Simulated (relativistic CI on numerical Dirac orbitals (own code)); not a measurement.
## Radial parameters of Mc⁴⁺

Computed by Dirac-Coulomb-Breit CI, separate exchange-only KLI orbitals for each configuration, a model potential for QED, valence Slater integrals scaled by 0.85, P86 correlation energy added to each configuration (own radial code, finite nucleus).

Slater integrals F^k, G^k are unscaled and averaged over j, outside the closed core [Rn] 5f14; ζ comes from projecting the Hamiltonian with its Breit term on Σ l·s of the shell.

- 6d9 7s2: ζ(6d) = 15061 cm⁻¹; <r>(6d) = 1.42, <r^2>(6d) = 2.277 (bohr units).
- 6d10 7p: ζ(7p) = 48765 cm⁻¹; <r>(7p) = 2.483, <r^2>(7p) = 6.903 (bohr units).
- 6d10 7d: ζ(7d) = 2342.2 cm⁻¹; <r>(7d) = 3.546, <r^2>(7d) = 13.93 (bohr units).

In this model ζ of a weakly bound d, f or g electron outside closed shells comes out too small, for d by up to a factor of two or three and at times with the wrong sign; that of an outer p electron is too small as well.

Averages of the first 10 configurations, taken without configuration mixing, which lowers the lowest level and can move excited configurations by several eV; other configurations of the list can lie among them:

```
Configuration  Parity  States  Average energy above the lowest level (eV)
      6d10 7s    even       2                                         0.0
      6d9 7s2    even      10                                         6.8
      6d10 7p     odd       6                                        18.3
      6d10 7d    even      10                                        33.4
    6d9 7s 7p     odd     120                                        24.4
    6d9 7s 6f     odd     280                                        41.7
      6d10 7f     odd      14                                        44.0
      6d10 8s    even       2                                        31.9
      6d10 6f     odd      14                                        34.8
      6d10 8p     odd       6                                        37.7
```

The run behind this took 1.1 s of wall time on one thread of Intel Xeon 6975P-C (Granite Rapids). The host was shared with other jobs.
